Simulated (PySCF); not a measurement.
## How methods differ on the fine-structure interval of Lr⁸⁶⁺

Lr⁸⁶⁺ [Ne] 3s2 3p5 [3p1/2^2 3p3/2^3, M_J = 3/2] → Lr⁸⁶⁺ [Ne] 3s2 3p5 [3p1/2^1 3p3/2^4, M_J = 1/2], as a difference of total energies. Calculation: PySCF 2.14, in an uncontracted even-tempered set (17 s from 38 bohr⁻², ratio 2.4; 15 p from 50 bohr⁻², ratio 2.4; 4 d from 170 bohr⁻², ratio 2.6; 4 f from 250 bohr⁻², ratio 2.6); the two-component X2C-1e Hamiltonian. Correlated levels: 1s2 frozen; the 48 highest virtual spinors dropped. "Screened" scales the spin-orbit matrix elements by Boettger's factors to mimic the two-electron term; Breit and QED terms are absent.

```csv
method,fine-structure interval (cm⁻¹)
GHF (screened spin-orbit),14978000
GMP2 (screened spin-orbit),14977000
GHF (bare spin-orbit),15363000
```
